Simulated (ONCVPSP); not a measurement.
**Pa: one change to an ONCV potential, before and after**

protactinium (Pa), optimised norm-conserving Vanderbilt (ONCV), made with ONCVPSP 4.0.1 (PBEsol, scalar-relativistic). Core [Xe] 4f14 5d10, reference 5f2 6s2 6p6 6d1 7s1.5 (charge +0.5). Waves: 6s+7s: rc 2.50 bohr, ncon 4, nbas 8, qcut 4.5 1/bohr, 3 projectors, debl 1.8 Ha; 6p: rc 2.20 bohr, ncon 4, nbas 7, qcut 3.4 1/bohr, 1 projector; 6d: rc 4.00 bohr, ncon 4, nbas 9, qcut 3.3 1/bohr, 2 projectors, debl 3.1 Ha; 5f: rc 1.95 bohr, ncon 4, nbas 8, qcut 8.6 1/bohr, 2 projectors, debl 3.6 Ha. Local part: polynomial inside 1.55 bohr (lpopt 5, dvloc0 2 Ha). Core correction: Teter function, fcfact 2.75, rcfact 1.05.

All-electron outer shells of the reference configuration (PBEsol, scalar-relativistic, ld1.x):

```
shell  level (eV)  outermost node (bohr)  outermost maximum (bohr)
   5d      -95.92                   0.43                      0.82
   6s      -48.59                   0.80                      1.39
   6p      -25.28                   0.91                      1.65
   7s       -6.61                   1.79                      3.45
   5f       -5.21                   0.45                      1.11
   6d       -5.02                   1.10                      2.43
```

Change: s: qcut 5.3.

Cutoffs: the cutoffs (Ha) at which the residual kinetic energy of the hardest occupied pseudo-wave falls to 1 and 0.1 mHa per electron; they do not see the model core or the augmentation charge, which bear on the density cutoff. Errors are all-electron minus pseudo energies relative to the spin-unpolarised reference configuration.

**Question.** Predict the effect on cutoff, ghosts and configuration errors.

**Answer.** The potential gets neither clearly harder nor softer (29 Ha and 33 Ha → 29 Ha and 33 Ha); the f channel sets the loose cutoff, while the largest relative change is in s, which becomes harder; of the 4 tests that both files solve, the error grows in 0 and shrinks in 1 by more than 15 % and 0.3 meV (median size 2.9 → 2.5 meV); the range in which the s phases agree widens (upper end 3.4 → at the end of the scan); neither file shows a bound ghost.

| quantity | base | changed |
| --- | --- | --- |
| cutoff, loose | 29 Ha | 29 Ha |
| cutoff, tight | 33 Ha | 33 Ha |
| loose cutoff by channel | s 7.4 Ha, p 23 Ha, d 3.8 Ha, f 29 Ha | s 9.2 Ha, p 23 Ha, d 3.8 Ha, f 29 Ha |
| bound ghosts | none | none |
| GHOST(+) flags under 300 eV | s at 92.9 eV, d at 196.9 eV | s at 86.2 eV, d at 196.9 eV |
| error for 5f2 6s2 6p6 6d1 7s2, meV [ΔE -2.69 eV] | +1.3 | +1.3 |
| error for 5f2 6s2 6p6 6d1 7s1, meV [ΔE 3.94 eV] | -2.6 | -2.5 |
| error for 5f2 6s2 6p6 6d1 7s0, meV [ΔE 15.75 eV] | -15 | -14 |
| error for 5f2 6s2 6p6 6d2 7s1, meV [ΔE -0.82 eV] | -3.2 | -2.5 |
| s: phases at 2.53 bohr within 0.05 rad from the reference energy up to (Ha; the scan ends near 5) | 3.4 | to the end of the scan |
| p: phases at 2.23 bohr within 0.05 rad from the reference energy up to (Ha; the scan ends near 5) | 0.0 | 0.0 |
| d: phases at 4.06 bohr within 0.05 rad from the reference energy up to (Ha; the scan ends near 5) | 0.3 | 0.3 |
| f: phases at 1.98 bohr within 0.05 rad from the reference energy up to (Ha; the scan ends near 5) | to the end of the scan | to the end of the scan |
| rms error of d²Exc/dni dnj with the model core, mHa | 3.97 | 3.99 |

Of two timed runs behind this, the shorter took 6.8 s of wall time and the longer 6.9 s, on one thread (processor not recorded).
